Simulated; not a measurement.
Breaking the Te1–H2 bond in GeH4Te (SMILES [GeH3][TeH]) (multiplicity 1 held, fragments rigid). Energies count from the point at 1.663 Å.
Geometry at that point (charge 0, multiplicity 1):
| atom | x (Å) | y (Å) | z (Å) |
|---|---|---|---|
| Te | -0.0990 | 0.8069 | 0.6543 |
| H | 0.2623 | 1.8715 | -0.5710 |
| Ge | 0.1362 | -1.2174 | -0.9315 |
| H | 1.5605 | -1.2952 | -1.5033 |
| H | -0.1526 | -2.4507 | -0.0626 |
| H | -0.8826 | -1.1284 | -2.0785 |

```json
[
 {"level": "R-HF/def2-TZVPP", "energy at R = 5.321 Å (kJ/mol)": "667.9", "cost": "-"},
 {"level": "U-HF/def2-TZVPP", "energy at R = 5.321 Å (kJ/mol)": "204.7", "cost": "-"},
 {"level": "R-PBE/def2-TZVPP", "energy at R = 5.321 Å (kJ/mol)": "431.7", "cost": "×1"},
 {"level": "U-r2SCAN/def2-TZVPP", "energy at R = 5.321 Å (kJ/mol)": "300.3", "cost": "-"},
 {"level": "R-wB97X-V/def2-TZVPP", "energy at R = 5.321 Å (kJ/mol)": "622.5", "cost": "×2"},
 {"level": "U-wB97X-V/def2-TZVPP", "energy at R = 5.321 Å (kJ/mol)": "306.0", "cost": "-"},
 {"level": "R-MP2/def2-TZVPP", "energy at R = 5.321 Å (kJ/mol)": "360.0", "cost": "-"},
 {"level": "R-SCS-MP2/def2-TZVPP", "energy at R = 5.321 Å (kJ/mol)": "301.1", "cost": "-"},
 {"level": "U-SCS-MP2/def2-TZVPP", "energy at R = 5.321 Å (kJ/mol)": "298.0", "cost": "-"},
 {"level": "R-CCSD(T)/def2-TZVPP", "energy at R = 5.321 Å (kJ/mol)": "257.8", "cost": "×5"},
 {"level": "U-CCSD(T)/def2-TZVPP", "energy at R = 5.321 Å (kJ/mol)": "300.4", "cost": "-"},
 {"level": "FIC-NEVPT4(SD) on CASSCF(2,2)/def2-TZVPP", "energy at R = 5.321 Å (kJ/mol)": "298.0", "cost": "-"},
 {"level": "FIC-MRCISD on CASSCF(2,2)/def2-TZVPP", "energy at R = 5.321 Å (kJ/mol)": "295.0", "cost": "-"},
 {"level": "FIC-MRCISD+Q on CASSCF(2,2)/def2-TZVPP", "energy at R = 5.321 Å (kJ/mol)": "300.0", "cost": "-"}
]
```

The rows run from 204.7 (U-HF/def2-TZVPP) to 667.9 kJ/mol (R-HF/def2-TZVPP). In def2-TZVPP the value moves R-HF 667.9, R-MP2 360.0, R-CCSD(T) 257.8, a shift of -410.1 from R-HF to R-CCSD(T). The R-CCSD(T) value is a failure of the method, not the bond's true energy: on a closed-shell reference it breaks down at so long a bond and here falls well below U-CCSD(T) (300.4) and the multireference levels (295.0 to 300.0).

R- and RO- levels are restricted; in cc, def2 and unpolarised 6-31G sets they are followed outwards from rest. Unrestricted levels (U-) break spin symmetry where that is lower. Active spaces are followed from a long bond inwards. Curves can end on different states.

Frozen-core correlation. Filled d and f shells under p-block atoms count as core.

Doubts at one or more of the structures used: a restricted determinant that unrestricted orbitals would lower (R-HF/def2-TZVPP, R-PBE/def2-TZVPP, R-wB97X-V/def2-TZVPP, R-MP2/def2-TZVPP, R-SCS-MP2/def2-TZVPP, R-CCSD(T)/def2-TZVPP); a spin-contaminated determinant (U-HF/def2-TZVPP, U-r2SCAN/def2-TZVPP, U-wB97X-V/def2-TZVPP, U-SCS-MP2/def2-TZVPP, U-CCSD(T)/def2-TZVPP); other coupled-cluster roots lie near (R-CCSD(T)/def2-TZVPP); T1 above 0.05 (R-CCSD(T)/def2-TZVPP).

Codes used: the program. Each number belongs to the level named beside it. In def2 rows elements past Kr take small-core potentials, without spin–orbit coupling.

Costs are rough ratios of core time to R-PBE/def2-TZVPP (about 8 s over the structures, on one shared machine); a dash marks a level with no comparable run of its own.
